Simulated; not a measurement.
Species: Bh3+. Configuration: [Rn] 5f14 6d4. All-electron calculation, scalar-relativistic Kohn-Sham, r2SCAN, spin-unpolarised, spherical densities, finite nucleus; meta-GGA in the generalised Kohn-Sham scheme; Fermi nuclear charge, rms radius 5.97 fm (estimated from 0.836 A^(1/3) + 0.57 fm). Program: a radial shooting solver on a logarithmic mesh with Libxc functionals.

Normalised radial functions P(r) = r R(r), r in bohr:

| r | 5d | 5f |
|---|---|---|
| 0.0008558 | 0.0000 | 0.0000 |
| 0.00116 | 0.0001 | 0.0000 |
| 0.001572 | 0.0002 | 0.0000 |
| 0.002113 | 0.0004 | 0.0000 |
| 0.002864 | 0.0010 | 0.0000 |
| 0.003882 | 0.0021 | 0.0000 |
| 0.005219 | 0.0046 | 0.0000 |
| 0.007073 | 0.0098 | 0.0001 |
| 0.009585 | 0.0208 | 0.0004 |
| 0.01289 | 0.0423 | 0.0010 |
| 0.01747 | 0.0843 | 0.0029 |
| 0.02348 | 0.1570 | 0.0078 |
| 0.03182 | 0.2760 | 0.0207 |
| 0.04313 | 0.4351 | 0.0514 |
| 0.05799 | 0.5795 | 0.1153 |
| 0.07859 | 0.5953 | 0.2371 |
| 0.1065 | 0.3189 | 0.4209 |
| 0.1432 | -0.2460 | 0.6082 |
| 0.1941 | -0.7869 | 0.6661 |
| 0.263 | -0.6924 | 0.4061 |
| 0.3536 | 0.1833 | -0.1824 |
| 0.4793 | 1.1983 | -0.8645 |
| 0.6495 | 1.4392 | -1.2083 |
| 0.8733 | 0.9457 | -1.0791 |
| 1.184 | 0.3676 | -0.6943 |
| 1.604 | 0.0831 | -0.3317 |
| 2.157 | 0.0104 | -0.1185 |
| 2.923 | 0.0005 | -0.0273 |
| 3.961 | 0.0000 | -0.0036 |
| 5.325 | 0.0000 | -0.0002 |

5d: eigenvalue -238.34 eV, 2 radial nodes at r = 0.127, 0.336 bohr, <r> = 0.649 bohr, 90 % of the charge inside 0.938 bohr. 5f: eigenvalue -65.726 eV, 1 radial node at r = 0.326 bohr, <r> = 0.828 bohr, 90 % of the charge inside 1.27 bohr.

The run behind this took 0.21 s of wall time on one thread of Arm Neoverse N1. The host was shared, so the time is rough.
